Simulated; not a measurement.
```yaml
crystal:
  periodic: [false, false, false]
  atoms:
    - {symbol: O, position_ang: [1.608119, -1.441033, 1.334066]}
    - {symbol: C, position_ang: [0.819576, -1.111835, 1.070450]}
    - {symbol: O, position_ang: [0.049039, -0.770529, 0.283096]}
    - {symbol: Ga, position_ang: [-0.560871, 1.918386, -0.988043]}
    - {symbol: H, position_ang: [-1.963142, 1.380231, -1.709719]}
basis:
  gaussian: {orbitals: 6-31G, point_charges: [{charge: -1.00, position_ang: [4.609, 0.420, -0.028]}]}
total_charge: 3
magnetization: {spin_polarized: true, initial_magnetization: 1}
hamiltonian: {xc: {name: PBE0}}
output: {forces: true}
```

```sh
$ dft run in.yaml --threads 2 --pin off --events-out ev --progress --plain --max-ram 4352MiB
```

Output, abridged:

```
Functional definition: PBE0
563 factors; integrals over basis functions are off by at most 4.3e-4 eV
mean field evaluation 1: about -57378.5376 eV, gradient 9.3e1 eV
mean field evaluation 2: about -56507.2292 eV, gradient 1.8e2 eV
mean field evaluation 4: about -57198.5715 eV, gradient 1.5e2 eV
mean field evaluation 8: about -57454.5316 eV, gradient 6.1e0 eV
mean field evaluation 16: about -57454.9385 eV, gradient 9.8e-2 eV
mean field evaluation 32: about -57454.9443 eV, gradient 6.2e-5 eV
a density is far from that of the atoms, so the factors are made again for it
600 factors; integrals over basis functions are off by at most 3.4e-4 eV
mean field -57454.94437272 eV, -2111.4302613374 hartree, gradient 4.7e-6 eV, S^2 0.757826; 0 other end points of the search recorded, 0 dependent functions left out
reference -57454.94441507 eV, -2111.4302628936 hartree; 26, 25 occupied and 32, 33 virtual orbitals, 600 factors
Total energy: -57454.94441507 eV, -2111.4302628936 hartree
Atom 0 at     1.608119    -1.441033     1.334066 Å, force    66.252510   -27.785692    24.755571 eV/Å
Atom 1 at     0.819576    -1.111835     1.070450 Å, force   -55.691458    22.774470   -17.316938 eV/Å
Atom 2 at     0.049039    -0.770529     0.283096 Å, force    -9.211192     4.406781    -6.942340 eV/Å
Atom 3 at    -0.560871     1.918386    -0.988043 Å, force     0.278676     0.635010    -0.588260 eV/Å
Atom 4 at    -1.963142     1.380231    -1.709719 Å, force     0.033152     0.041715     0.023367 eV/Å
Dipole moment:    -0.159078     0.511967    -0.123167 e Å
```

**Question.** What is wrong with this run?

**Answer.** The charge is far from anything that the molecule holds. The calculation finished and met its thresholds. The result belongs to that input, not to the molecule as meant.
